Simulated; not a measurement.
C2H6BN, SMILES `BN=CC`, charge 0, multiplicity 1.

Problem. Give a relaxed structure at PBE0-D4/def2-TZVP. (An estimate is asked.)

Solution. The program gave:
Cartesian coordinates in Å:
```
B -1.791 0.928 -0.554
N -0.507 0.524 -0.427
C 0.668 0.142 -0.297
C 1.118 -0.899 0.675
H -2.178 1.845 0.112
H -2.503 0.358 -1.331
H 1.448 0.585 -0.929
H 1.865 -0.477 1.354
H 0.278 -1.282 1.252
H 1.603 -1.723 0.144
```
Point group Cs.
This is one stationary point; other conformers may exist.

Wall times of runs on this molecule (10 atoms): PBE0-D4/def2-TZVP relaxation, 18 s; PBE0-D4/def2-TZVP vibrational analysis, 1.7 min. They ran on 2 threads of Arm Neoverse V2. The hosts were shared, and the program was a development build.
